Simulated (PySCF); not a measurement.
Compound: C₆H₉P.
Atom-mapped SMILES: `[CH3:1][c:2]1[cH:3][cH:4][p:5]([CH3:6])[cH:7]1` (hydrogens: H8, H9, H10 on C1; H11 on C3; H12 on C4; H13, H14, H15 on C6; H16 on C7)

The closed-shell ground state was solved at several levels (PySCF, density fitting, gas phase, non-relativistic). Isolated species at its PBE0-D3(BJ)/def2-SVP geometry, gas phase.

```csv
level,basis functions,HOMO (eV),LUMO (eV),gap (eV),dipole (D)
PBE0/pcSseg-1,171,-6.47,-1.05,5.42,1.18
CAM-B3LYP/pcSseg-1,171,-7.69,0.05,7.74,1.13
```

What might B3LYP/def2-SVPD (216 basis functions) give for the same quantities?

HOMO -6.25 eV, LUMO -1.26 eV, gap 4.99 eV, dipole 1.13 D.

Over all these levels, which gives the widest orbital gap and which the narrowest?

CAM-B3LYP/pcSseg-1 (range-separated hybrid) has the widest, 7.74 eV, and B3LYP/def2-SVPD (global hybrid, 20 % exact exchange) the narrowest, 4.99 eV. Functional and basis both differ between the two, so the spread mixes both effects.

How far do the dipole and the HOMO energy spread over the levels?

The dipole runs from 1.13 to 1.18 D (mean 1.15 D) and the HOMO from -7.69 to -6.25 eV.

Wall time of the runs with 16 atoms in the input: PBE0/pcSseg-1 NMR shielding, 28 s; CAM-B3LYP/pcSseg-1 NMR shielding, 28 s; TDDFT B3LYP/def2-SVPD, 3.4 min. They ran on one thread of Arm Neoverse V1. This isn't a like-for-like benchmark. The hosts were shared with other jobs.
